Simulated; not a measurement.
Correlation energies from several functionals, in hartree. Species: No [Rn] 5f14 7s2; Bh [Rn] 5f14 6d5 7s2; Sn22+ [Ar] 3d10. All-electron calculation, non-relativistic Kohn-Sham, exchange-only PBE, spin-polarised, spherical densities, point nucleus. Program: a radial shooting solver on a logarithmic mesh with Libxc functionals. Every spin shell is full or empty, so the densities are truly spherical. Functionals are evaluated on that one density, not self-consistently.

[
 {"functional": "PW92", "No": "-10.970", "Bh": "-11.538", "Sn22+": "-3.2072"},
 {"functional": "VWN5", "No": "-11.013", "Bh": "-11.583", "Sn22+": "-3.2202"},
 {"functional": "PZ", "No": "-10.984", "Bh": "-11.549", "Sn22+": "-3.2125"},
 {"functional": "Wigner", "No": "-5.5262", "Bh": "-5.7068", "Sn22+": "-1.5479"},
 {"functional": "Chachiyo", "No": "-10.860", "Bh": "-11.420", "Sn22+": "-3.1785"},
 {"functional": "PBE", "No": "-6.6113", "Bh": "-6.9742", "Sn22+": "-1.5840"},
 {"functional": "PBEsol", "No": "-7.3589", "Bh": "-7.7577", "Sn22+": "-1.8141"},
 {"functional": "LYP", "No": "-5.6491", "Bh": "-5.9036", "Sn22+": "-1.5166"},
 {"functional": "PW91", "No": "-7.0689", "Bh": "-7.4555", "Sn22+": "-1.7613"},
 {"functional": "OP (B88)", "No": "-5.5633", "Bh": "-5.8145", "Sn22+": "-1.5201"},
 {"functional": "revTPSS", "No": "-6.6579", "Bh": "-7.0176", "Sn22+": "-1.6005"},
 {"functional": "SCAN", "No": "-6.6865", "Bh": "-7.0470", "Sn22+": "-1.5600"},
 {"functional": "r2SCAN", "No": "-6.6930", "Bh": "-7.0489", "Sn22+": "-1.5714"},
 {"functional": "B95", "No": "-8.2674", "Bh": "-8.7225", "Sn22+": "-2.0993"},
 {"functional": "Tao-Mo", "No": "-6.4925", "Bh": "-6.8496", "Sn22+": "-1.5243"}
]

Run times: 3 timed runs behind this took 0.14 to 0.38 s of wall time each, on one thread (processor not recorded).
